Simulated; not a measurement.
Reactions of C$_{3}$H$_{8}$BCl, SMILES `BC(C)(C)Cl`.

Calculated with an electronic-structure code (gas phase, PBE0-D4/def2-TZVP geometries, no zero-point term in ΔE). CCSD(T)/CBS is the MP2 limit (def2-TZVPP, def2-QZVPP) plus CCSD(T) − MP2 in def2-TZVPP, frozen cores. This one scheme is used for every species. def2 core potentials past Kr. For Ge, I outer-core shells are correlated without core-valence functions, which leaves a few kJ/mol of doubt a bond. Scalar relativity is left out up to krypton. One conformer a species, not always the lowest. Close contacts that the SMILES don't draw, and that count in the energies: Cl···B 2.09 Å in `BC(C)(C)Cl`; Cl···B 2.13 Å in `BC(C)Cl`.

| reaction | MP2/CBS(def2) (kJ/mol) | CCSD(T)/CBS(def2) (kJ/mol) |
| --- | --- | --- |
| `BC(C)(C)Cl` + `CBN` → `CBNC` + `BC(C)Cl` | 52 | 48 |
| `BC(C)(C)Cl` + `SBS` → `BSBS` + `CC(C)Cl` | -63 | -63 |
| `BC(C)(C)Cl` + `CCO[SiH3]` → `BC(C)O[SiH3]` + `CC(C)Cl` | 31 | 27 |
| `BC(C)(C)Cl` + HI → `BI` + `CC(C)Cl` | -62 | -60 |
| `BC(C)(C)Cl` + `[CH3][GeH]([NH2])[F]` → `B[NH][GeH]([CH3])[F]` + `CC(C)Cl` | -121 | -124 |
| `BC(C)(C)Cl` + `[AlH2][SH]` → `B[S][AlH2]` + `CC(C)Cl` | -66 | -66 |
| `BC(C)(C)Cl` + `COCN` → `BNCOC` + `CC(C)Cl` | -127 | -129 |
| `BC(C)(C)Cl` + `OC([SiH3])S` → `CSC(O)[SiH3]` + `BC(C)Cl` | 14 | 14 |
| `BC(C)(C)Cl` + CH₄ → `BC(C)(C)C` + HCl | 25 | 23 |

Largest T1 diagnostic: 0.015, for `BSBS`.

Wall times of runs on species here (2 to 16 atoms): PBE0-D4/def2-TZVPP single point (22 runs), 0.2 to 6 s each on 2 to 4 threads; CCSD(T)/def2-TZVPP single point (22 runs), 0.25 s to 18 min each on 2 to 4 threads, plus one NVIDIA H100 GPU for one of the runs. They ran on various AMD EPYC, Arm Neoverse and Intel Xeon processors (where recorded). Some hosts and some GPUs were shared, and the program was a development build.
